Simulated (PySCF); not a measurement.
## Finite-field polarisability of S²⁺ (sulfur, charge +2)

[Ne] 3s2 3p2, high-spin 3P determinant. Calculation: PySCF 2.14, in aug-cc-pwCVDZ (6s5p3d, 36 functions); no relativity, point nucleus. Frozen: [Ne]. Energy changes in a uniform field (μhartree):

| axis | F (au) | HF | MP2 | CCSD | CCSD(T) |
| --- | --- | --- | --- | --- | --- |
| x | 0.0051 | -101.473 | -96.205 | -94.527 | -94.597 |
| x | 0.0102 | -405.898 | -384.838 | -378.121 | -378.401 |
| y | 0.0052 | -100.463 | -96.129 | -94.008 | -94.033 |
| y | 0.0104 | -401.885 | -384.555 | -376.075 | -376.173 |

By symmetry the remaining axis equals y.

Task: Derive α along x at CCSD(T) from the two fields.

Result: With ΔE = −αF²/2 − γF⁴/24, α = −(16 ΔE(F) − ΔE(2F))/(6F²) = 7.274 bohr³.

Task: And the mean polarisability at each level?

Result: The components xx, yy, zz at CCSD(T) are 7.274, 6.955, 6.955, the third axis being equal by symmetry to one of the two computed. Means: HF 7.555, MP2 7.206, CCSD 7.058, CCSD(T) 7.061 bohr³.

A double-zeta set is small for polarisabilities.
